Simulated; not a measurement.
Values are calculated unless marked as measured or tabulated.
Species: Md I. Configuration: [Rn] 5f13 7s2. Level of theory: scalar-relativistic Kohn-Sham, PBEsol, spin-polarised, spherical densities, point nucleus; open shells are filled with parallel spins first (spin-orbit coupling, left out, can overturn this in heavy ions); hard spherical wall at 7 bohr (a radial shooting solver on a logarithmic mesh with Libxc functionals).

Local quantities along the radius. ELF = 1/(1 + alpha^2) is the electron localisation function; alpha = (tau - tau_W)/tau_unif compares the Pauli kinetic energy density with that of the uniform gas (summed over spins); 4 pi r^2 rho is in e/bohr. tau is taken from the large components.

r (bohr),ELF,alpha,4 pi r^2 rho
0.001441,0.999,0.02474,56.01
0.001678,0.999,0.02812,65.43
0.001954,0.999,0.03242,75.82
0.002274,0.999,0.03798,87.02
0.002627,0.998,0.04488,98.17
0.003058,0.997,0.05461,110.1
0.00356,0.995,0.06801,121.8
0.004144,0.993,0.08693,132.4
0.004824,0.987,0.1143,141.3
0.005616,0.977,0.1551,147.7
0.006538,0.955,0.2171,150.9
0.007612,0.911,0.3128,150.6
0.008861,0.825,0.4601,146.9
0.01032,0.685,0.6775,141.0
0.01201,0.518,0.9640,134.7
0.01398,0.388,1.255,130.6
0.01628,0.335,1.409,131.6
0.01895,0.364,1.322,139.5
0.02206,0.467,1.068,154.7
0.02568,0.603,0.8119,174.4
0.02989,0.707,0.6433,192.9
0.0348,0.749,0.5788,203.6
0.04051,0.720,0.6241,201.8
0.04717,0.607,0.8047,188.3
0.05491,0.444,1.119,171.1
0.06341,0.353,1.355,162.0
0.07382,0.393,1.244,167.5
0.08594,0.543,0.9171,185.1
0.1001,0.673,0.6965,199.4
0.1165,0.692,0.6664,194.2
0.1356,0.572,0.8648,168.4
0.1579,0.376,1.288,139.7
0.1838,0.334,1.413,129.4
0.2139,0.499,1.002,140.0
0.2491,0.673,0.6975,150.3
0.2899,0.707,0.6433,138.5
0.3375,0.592,0.8296,105.8
0.3929,0.369,1.308,72.75
0.4574,0.301,1.525,56.14
0.5325,0.475,1.051,53.70
0.62,0.627,0.7716,52.85
0.7217,0.616,0.7897,46.48
0.8402,0.528,0.9464,36.62
0.9782,0.460,1.083,27.55
1.139,0.461,1.081,20.73
1.326,0.495,1.009,15.35
1.531,0.497,1.005,10.93
1.782,0.430,1.151,7.017
2.075,0.304,1.514,4.180
2.416,0.195,2.035,2.447
2.812,0.169,2.219,1.534
3.274,0.261,1.683,1.060
3.811,0.502,0.9959,0.7436
4.437,0.743,0.5880,0.4628
5.165,0.839,0.4377,0.2201
6.013,0.761,0.5602,0.05858

On this mesh the ELF has minima near r = 0.016, 0.063, 0.18, 0.46, 0.98, 2.8 bohr, which separate the shells, and maxima near 0.035 (0.75), 0.12 (0.69), 0.29 (0.71), 0.62 (0.63), 1.5 (0.50), 5.2 (0.84).

Self-consistent cycle (total energy in hartree, residual of the potential): 1: -35641.90903, 2e+01; 2: -35647.51818, 8e+00; 3: -35646.41717, 2e+00; 4: -35645.71571, 3e-01; 5: -35645.72171, 2e-01; 6: -35645.73604, 5e-03; 7: -35645.73745, 3e-03; 8: -35645.73744, 1e-03; 9: -35645.73745, 6e-04; 10: -35645.73745, 1e-04; 11: -35645.73745, 6e-06; 12: -35645.73745, 8e-07; 13: -35645.73745, 1e-07; 14: -35645.73745, 6e-08; 15: -35645.73745, 2e-09.

Time and hardware: the run behind this needed 0.54 s (wall time) on one thread of Arm Neoverse N1. The host was shared with other jobs, which can slow a run.
